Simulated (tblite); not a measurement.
Computed with GFN2-xTB (tblite): harmonic, unscaled wavenumbers at the GFN2-xTB geometry, gas phase. The method is semi-empirical: single wavenumbers can be off by several per cent or more. Modes of hydrogen on phosphorus can be 10 to 20 % off. One conformer each. Open shells enter through the occupations alone, without spin polarisation, and single modes of such species can be off by tens of per cent. Thermal functions are those of the rigid rotor and harmonic oscillator, without mixing of conformers.

Question: Order these by their zero-point energy, highest first (kcal/mol).
A. `CP(C)C1CC1`
B. `[H]/[C]=C\CC(=C)C=C` [radical]
C. `C=CPCCC`
D. `C[C@@H]1CCP1C`

Answer: D (92.3), A (90.8), C (90.0), B (81.3).

```tsv
SMILES	atoms	mass (u)	symmetry number	modes under 300 cm⁻¹	ZPE (kcal/mol)	S translation (cal/(mol K))	S rotation	S vibration	S spin	S	Cp
C[C@@H]1CCP1C	17	102.06	1	6	92.3	39.8	27.1	16.7	0.0	83.6	30.1
CP(C)C1CC1	17	102.06	1	6	90.8	39.8	27.4	21.3	0.0	88.6	31.7
C=CPCCC	17	102.06	1	6	90.0	39.8	27.9	23.9	0.0	91.6	31.7
[H]/[C]=C\CC(=C)C=C	16	93.07	1	5	81.3	39.5	27.7	21.1	1.4	89.8	31.9
```

Entropies and Cp are for 298.15 K and 1 bar.

Run times: 3 of the runs behind this (GFN2-xTB harmonic vibrations; inputs of 17 atoms) took 0.37 to 0.48 s of wall time each, on one thread of Arm Neoverse V1 or Arm Neoverse V2. The hosts were shared with other jobs.
